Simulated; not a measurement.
Isoelectronic series with 46 electrons, all held in the configuration [Kr] 4d10, which need not be the ground one along the series. Method: scalar-relativistic Kohn-Sham, PBE, spin-polarised, spherical densities, point nucleus; computed with a radial shooting solver on a logarithmic mesh with Libxc functionals. Total energies (hartree) and orbital eigenvalues (hartree):

ion    E (hartree)         4d         4p
Pd     -5045.89144   -0.14875   -1.88153
Sb5+   -6475.99667   -3.29541   -5.82808
Ba10+   -8109.9681   -8.43891  -11.84205
Pm15+   -9952.9418  -15.30450  -19.63662
Dy20+  -12011.8277  -23.82724  -29.16336
Lu25+  -14295.0748  -33.98398  -40.41930
Os30+  -16812.8541  -45.76731  -53.41953
Tl35+  -19577.4182  -59.17772  -68.18941
Rn40+  -22603.6462  -74.22034  -84.76166
Pa45+  -25909.8477  -90.90349  -103.1752
Cm50+  -29518.9736  -109.2378  -123.4744
Md55+  -33460.5089  -129.2355  -145.7092
Sg60+  -37773.5846  -150.9101  -169.9348
Rg65+  -42512.4408  -174.2757  -196.2112
Lv70+  -47756.8905  -199.3460  -224.6025

Time and hardware: 15 timed runs behind this took 0.22 to 0.25 s of wall time each (median 0.23 s), on one thread (processor not recorded).
